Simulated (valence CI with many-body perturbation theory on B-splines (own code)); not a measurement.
The numbers below are computed, except where a source is named.
Level structure of Np V

Level of theory: relativistic CI+MBPT: three valence electrons over a frozen Dirac-Fock core [Rn], a basis of 8 s, 8 p, 9 d, 9 f, 6 g, 3 h, 2 i functions for each j, with the one-electron correlation potential Σ1 (screened to all orders), the two-electron term Σ2, the three-electron term Σ3, Breit, model QED; the open f shell's mean field enters the energy denominators; selected single and double excitations, second order for the rest, scaled by the run's own slope (own B-spline code, finite nucleus).

Against measured spectra of neutral and singly charged lanthanides and actinides this method errs by a few hundred cm⁻¹ within a configuration and by up to about 5,000 between configurations. No measured levels were compared; by estimate terms of the open shell hold to a few per cent of their energy, and close levels can change places. Core correlation moves these levels by up to 41000 cm⁻¹, and in measured spectra 5 to 20 % of such shifts remained as error; rates that hang on mixing are uncertain with them.

Levels 1 to 45 of 74, with energies above the lowest level, 5f3 4I°_9/2. "Leading %" is the weight of the configuration and term that name the level; weights of strongly mixed levels are sums over their largest components and can fall short.

| No. | Configuration | Term | J | E (eV) | Leading % | g | Second component |
| --- | --- | --- | --- | --- | --- | --- | --- |
| 1 | 5f3 | 4I° | 9/2 | 0.0000 | 82 | 0.762 | 16 % 5f3 2H° |
| 2 | 5f3 | 4I° | 11/2 | 0.7403 | 94 | 0.971 | 5 % 5f3 2H° |
| 3 | 5f3 | 4F° | 3/2 | 1.136 | 64 | 0.606 | 26 % 5f3 2D° |
| 4 | 5f3 | 4I° | 13/2 | 1.376 | 92 | 1.095 | 7 % 5f3 2K° |
| 5 | 5f3 | 2H° | 9/2 | 1.573 | 35 | 1.022 | 33 % 5f3 2G° |
| 6 | 5f3 | 4F° | 5/2 | 1.641 | 73 | 0.978 | 12 % 5f3 4G° |
| 7 | 5f3 | 4S° | 3/2 | 1.877 | 62 | 1.619 | 22 % 5f3 2P° |
| 8 | 5f3 | 4G° | 5/2 | 1.904 | 75 | 0.676 | 15 % 5f3 4F° |
| 9 | 5f3 | 4F° | 7/2 | 1.904 | 55 | 1.090 | 37 % 5f3 2G° |
| 10 | 5f3 | 4I° | 15/2 | 1.928 | 80 | 1.172 | 17 % 5f3 2K° |
| 11 | 5f3 | 4G° | 7/2 | 2.258 | 71 | 1.035 | 20 % 5f3 4F° |
| 12 | 5f3 | 4F° | 9/2 | 2.459 | 61 | 1.185 | 26 % 5f3 2H° |
| 13 | 5f3 | 2H° | 11/2 | 2.589 | 64 | 1.124 | 26 % 5f3 4G° |
| 14 | 5f3 | 2K° | 13/2 | 2.661 | 88 | 0.952 | 7 % 5f3 4I° |
| 15 | 5f3 | 2D° | 3/2 | 2.710 | 32 | 1.125 | 22 % 5f3 4D° |
| 16 | 5f3 | 2G° | 7/2 | 2.841 | 56 | 0.992 | 23 % 5f3 4F° |
| 17 | 5f3 | 2P° | 1/2 | 2.854 | 53 | 0.356 | 46 % 5f3 4D° |
| 18 | 5f3 | 4G° | 9/2 | 2.889 | 82 | 1.125 | 16 % 5f3 2H° |
| 19 | 5f3 | 4D° | 5/2 | 3.049 | 50 | 1.228 | 37 % 5f3 2D° |
| 20 | 5f3 | 2L° | 15/2 | 3.112 | 43 | 1.032 | 40 % 5f3 2K° |
| 21 | 5f3 | 2H° | 11/2 | 3.298 | 61 | 1.108 | 23 % 5f3 4G° |
| 22 | 5f3 | 4D° | 3/2 | 3.329 | 41 | 1.119 | 34 % 5f3 2D° |
| 23 | 5f3 | 2D° | 5/2 | 3.426 | 82 | 1.194 | 10 % 5f3 4F° |
| 24 | 5f3 | 2G° | 9/2 | 3.612 | 42 | 1.089 | 34 % 5f3 2H° |
| 25 | 5f3 | 2I° | 11/2 | 3.655 | 53 | 1.075 | 40 % 5f3 4G° |
| 26 | 5f3 | 4D° | 1/2 | 3.749 | 53 | 0.306 | 46 % 5f3 2P° |
| 27 | 5f3 | 2D° | 3/2 | 3.921 | 44 | 1.065 | 26 % 5f3 2P° |
| 28 | 5f3 | 4D° | 7/2 | 3.941 | 93 | 1.408 | 5 % 5f3 2F° |
| 29 | 5f3 | 2I° | 13/2 | 4.131 | 94 | 1.069 | 5 % 5f3 2K° |
| 30 | 5f3 | 2L° | 15/2 | 4.165 | 54 | 1.002 | 42 % 5f3 2K° |
| 31 | 5f3 | 2H° | 9/2 | 4.165 | 65 | 0.989 | 24 % 5f3 2G° |
| 32 | 5f3 | 2L° | 17/2 | 4.279 | 100 | 1.058 |  |
| 33 | 5f3 | 2F° | 5/2 | 4.386 | 47 | 1.061 | 33 % 5f3 4D° |
| 34 | 5f3 | 2D° | 3/2 | 4.691 | 60 | 0.995 | 22 % 5f3 2P° |
| 35 | 5f3 | 2H° | 11/2 | 4.805 | 62 | 1.062 | 27 % 5f3 2I° |
| 36 | 5f3 | 2F° | 7/2 | 5.163 | 88 | 1.142 | 4 % 5f3 4D° |
| 37 | 5f3 | 2D° | 5/2 | 5.260 | 54 | 1.085 | 33 % 5f3 2F° |
| 38 | 5f3 | 2G° | 9/2 | 5.552 | 91 | 1.097 | 7 % 5f3 2H° |
| 39 | 5f3 | 2G° | 7/2 | 5.655 | 89 | 0.915 | 9 % 5f3 2F° |
| 40 | 5f3 | 2F° | 7/2 | 7.760 | 89 | 1.130 | 7 % 5f3 2G° |
| 41 | 5f3 | 2F° | 5/2 | 7.882 | 98 | 0.858 |  |
| 42 | 5f2 6d | 4K | 11/2 | 8.928 | 67 | 0.829 | 25 % 5f2 6d 2I |
| 43 | 5f2 6d | 4I | 9/2 | 9.029 | 56 | 0.815 | 38 % 5f2 6d 2H |
| 44 | 5f2 6d | 4G | 5/2 | 9.150 | 46 | 0.760 | 30 % 5f2 6d 2F |
| 45 | 5f2 6d | 4H | 7/2 | 9.498 | 62 | 0.765 | 20 % 5f2 6d 2G |

Names give the largest LS component (configuration and term), which can be under half, so a name can repeat, a term be missing and a line seem to break the LS rules; names also repeat where a configuration has a term twice.

The ionisation energy to 5f2 3H_4 of the next ion comes out as 50.033 eV (NIST: 48 ± 1.9 eV (theoretical)). All 74 levels together are meant to be complete up to 11.243 eV.

Cost: the run behind this took 5.2 min of wall time on one thread of Intel Xeon at 2.3 GHz. The host was shared with other jobs.
